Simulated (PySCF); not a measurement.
# Substituent chemical shifts

Parent skeleton `[BH2-:1]1[O:2][CH:3]=[CH:4][CH:5]=[O+:6]1`; one hydrogen on atom 1 is replaced by X. Hydrogens on one atom are averaged.

[PySCF 2.14: NMR shieldings at PBE0/pcSseg-1/GIAO; geometry: PBE0-D3(BJ)/def2-SVP; fast rotation and ring inversion assumed for equivalent nuclei; a single conformation; gas phase; no relativistic terms]

Shifts are taken against calculated references (same method and geometry level): ¹¹B (σref 100.73) vs BF3·OEt2; H2O for ¹⁷O (σref 334.56); ¹³C (σref 184.41), ¹H (σref 31.27) against TMS.

Parent (X = H): B1 4.4, O2 288.4, C3 186.2, C4 101.7, C5 186.2, O6 288.4, H(B1) 4.27, H(C3) 7.46, H(C4) 4.95 ppm. Effects are Δδ = δ(X) − δ(H), positive for deshielding.

Question: Order these by the shift of B1, most shielded first.
A. X = allyl
B. X = N(SiH3)2
C. X = CH2OCH3

Answer: B (-4.1 ppm), C (-0.2 ppm), A (+1.9 ppm).

Question: Order these by the shift of H(C4), most shielded first.
A. X = CH2OCH3
B. X = N(SiH3)2
C. X = allyl

Answer: C (+0.09 ppm), A (+0.26 ppm), B (+0.67 ppm).

Unscaled 17O shifts of doubly bonded oxygen tend to come out too high, by tens of ppm or more. Experimental scales use liquid or dissolved standards, which lie at an offset from isolated H2O (liquid H2O: subtract about 36 ppm).

Time and hardware: 5 timed runs behind this (PBE0/pcSseg-1 NMR shielding; inputs of 11 to 19 atoms) needed 8.9 s to 2 min of wall time each (median 92 s), on one thread of Intel Xeon at 2.5 GHz (where recorded). Some hosts were shared with other jobs, which can slow a run.
